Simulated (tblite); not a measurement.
C₇H₁₀Cl (doublet state).
Z-matrix (Å and degrees, GFN2-xTB geometry), rows numbered from 1:
```
C 
C   1  1.4270
Cl  2  1.7584  1  113.09
C   2  1.5362  1  119.59  3   146.04
C   4  1.5103  2  118.29  1  -154.26
C   5  1.5401  4  106.38  2   -58.86
C   6  1.5402  5  107.28  4   -12.54
C   4  1.4893  2   60.97  1   108.41
H   1  1.0722  2  119.63  3  -179.88
H   1  1.0704  2  121.18  3    -0.25
H   4  1.0808  2  115.90  8  -114.40
H   5  1.0907  4  111.68  2    62.78
H   5  1.0916  4  108.51  2  -178.43
H   6  1.0895  5  110.80  4  -133.65
H   6  1.0881  5  110.23  4   107.48
H   7  1.0910  6  111.33  5   134.58
H   7  1.0917  6  111.01  5  -105.17
H   8  1.0807  2  115.97  4   114.30
```

All values are computed: GFN2-xTB (tblite) harmonic vibrations without scaling, gas phase. Against measured fundamentals such values can be off by several per cent, at times by over 20. One conformer, not necessarily the lowest. Open shells enter through the occupations alone, without spin polarisation, and single modes of such species can be off by tens of per cent.

Harmonic wavenumbers (cm⁻¹): 134.3, 137.1, 191.2, 226.9, 237.7, 332.2, 393.1, 428.6, 484.1, 565.7, 653.9, 679.4, 770.8, 790.4, 855.7, 905.8, 924.9, 961.6, 988.0, 998.7, 1045.9, 1050.3, 1108.3, 1131.0, 1153.8, 1179.3, 1202.2, 1208.4, 1229.1, 1256.1, 1291.5, 1301.6, 1321.3, 1380.5, 1396.7, 1472.2, 1476.8, 1502.2, 2968.2, 2970.5, 2989.5, 2993.0, 3003.7, 3025.9, 3059.3, 3067.4, 3143.1, 3194.4.

A = 2607, B = 1670, C = 1399 MHz; mass 129.047 u (most abundant isotopes); point group Cs, symmetry number 1; spin multiplicity 2.

Question: Zero-point energy?

Answer: ½Σν̃ = 32391 cm⁻¹ = 92.61 kcal/mol.

Question: Give the ideal-gas entropy at 273.15 K and 1 bar in the rigid-rotor, harmonic-oscillator model (classical rotation).

Answer: Translation 40.07, rotation 28.10, vibration 16.42, spin (R ln 2) 1.38: S = 86.0 cal/(mol K).

Question: And Cp and H(273.15 K) − H(0)?

Answer: Cp = 30.68 cal/(mol K), of which vibrations give 22.73 (their classical limit is 48 R = 95.4); H(273.15 K) − H(0) = 4.90 kcal/mol without the zero-point energy, 2.73 from vibrations.

Question: What must be added to the electronic energy to get the Gibbs energy at 273.15 K and 1 bar?

Answer: ZPE + [H(273.15 K) − H(0)] − T·S = 92.61 + 4.90 − 23.48 = 74.03 kcal/mol.

Question: How do the functions run with temperature in this model?

Answer: 
| T (K) | S (cal/(mol K)) | Cp (cal/(mol K)) | H − H(0) (kcal/mol) | G − H(0) (kcal/mol) | ln q(vib) |
| --- | --- | --- | --- | --- | --- |
| 100 | 64.8 | 14.6 | 1.03 | -5.45 | 0.46 |
| 200 | 77.6 | 23.5 | 2.93 | -12.59 | 1.94 |
| 300 | 89.0 | 33.5 | 5.76 | -20.93 | 3.73 |
| 500 | 110.7 | 52.2 | 14.43 | -40.92 | 7.77 |
| 800 | 139.4 | 69.8 | 32.99 | -78.57 | 14.13 |
| 1000 | 155.9 | 77.2 | 47.73 | -108.13 | 18.23 |

q(vib) and H(0) count from the zero-point level.

Question: Blend soft modes into free rotors: weight 1/[1 + (100 cm⁻¹/ν̃)⁴] for the oscillator and the rest for a rotor with moment μB/(μ + B), μ = h/(8π²ν), B = 10⁻⁴⁴ kg m². What vibrational entropy results?

Answer: 16.35 cal/(mol K) in place of 16.42, which changes −T·S at 273.15 K by +0.02 kcal/mol.

Hindered rotation and anharmonicity are outside this model. Other conformers, if any are populated, would add a mixing term that is left out.

Cost: the GFN2-xTB harmonic vibrations run behind this (18 atoms in its input) needed 0.66 s (wall time) on one thread of Arm Neoverse V1. The host was shared, so the time is rough.
